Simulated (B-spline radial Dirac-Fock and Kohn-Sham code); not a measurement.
## Scattering functions of Fm⁷⁹⁺

System: the Fm⁷⁹⁺ ion, [Ar] 3d3.

Calculated with a radial B-spline solver, using Dirac-Fock orbitals of the configuration average with a finite nucleus. f₀ is the Fourier transform of the spherical electron density, S the Waller-Hartree incoherent function, and s = sin θ/λ. The electron scattering factor follows from the Mott-Bethe formula f_e = 0.023934 Å⁻¹·(Z − f₀)/s².

| s (Å⁻¹) | f₀ | S | f_e (Å) |
| --- | --- | --- | --- |
| 0 | 21.000 | 0.000 | – |
| 0.05 | 20.996 | 0.004 | 756.353 |
| 0.1 | 20.984 | 0.016 | 189.117 |
| 0.15 | 20.964 | 0.036 | 84.073 |
| 0.2 | 20.936 | 0.065 | 47.308 |
| 0.25 | 20.900 | 0.101 | 30.291 |
| 0.3 | 20.856 | 0.145 | 21.047 |
| 0.35 | 20.805 | 0.196 | 15.473 |
| 0.4 | 20.746 | 0.255 | 11.855 |
| 0.45 | 20.679 | 0.322 | 9.375 |
| 0.5 | 20.605 | 0.396 | 7.601 |
| 0.6 | 20.434 | 0.565 | 5.290 |
| 0.7 | 20.235 | 0.761 | 3.896 |
| 0.8 | 20.010 | 0.981 | 2.991 |
| 0.9 | 19.758 | 1.225 | 2.371 |
| 1 | 19.483 | 1.489 | 1.927 |
| 1.1 | 19.186 | 1.772 | 1.599 |
| 1.2 | 18.868 | 2.071 | 1.348 |
| 1.4 | 18.180 | 2.708 | 0.999 |
| 1.6 | 17.433 | 3.383 | 0.772 |
| 1.8 | 16.645 | 4.080 | 0.616 |
| 2 | 15.831 | 4.783 | 0.504 |
| 2.5 | 13.783 | 6.500 | 0.330 |
| 3 | 11.864 | 8.070 | 0.234 |
| 3.5 | 10.202 | 9.450 | 0.175 |
| 4 | 8.848 | 10.637 | 0.136 |
| 5 | 6.998 | 12.512 | 0.089 |
| 6 | 5.934 | 13.897 | 0.063 |

f₀ starts at the number of electrons, 21, and has fallen to half at s ≈ 3.41 Å⁻¹. The sum of ⟨r²⟩ over the electrons is 0.2177 bohr². For an ion f_e diverges as s goes to zero, because of the net charge.
